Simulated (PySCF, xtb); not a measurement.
In(H)(OH)2(NH3) (H6InNO2), SMILES N.[OH][InH][OH] (of its parts, which are bonded in the computed structure), neutral, multiplicity 1. The values are those of a single conformer.

Harmonic wavenumbers (cm⁻¹) from xtb with GFN2-xTB at its own minimum, in rising order: 64, 118, 125, 151, 176, 232, 282, 349, 409, 421, 432, 452, 509, 628, 660, 1164, 1462, 1491, 1680, 3373, 3377, 3413, 3696, 3699.

Q: What does PBE-D3(BJ)/def2-SVP in PySCF give at its own minimum? (The exact figures need the calculation; the answer reports its results.)

A: 68, 126, 138, 195, 216, 258, 306, 411, 423, 530, 532, 551, 626, 765, 777, 1058, 1535, 1597, 1745, 3264, 3466, 3539, 3721, 3726. Paired by order, the mean absolute difference is 68 cm⁻¹ and the zero-point energies are 40.5 and 42.3 kcal/mol.
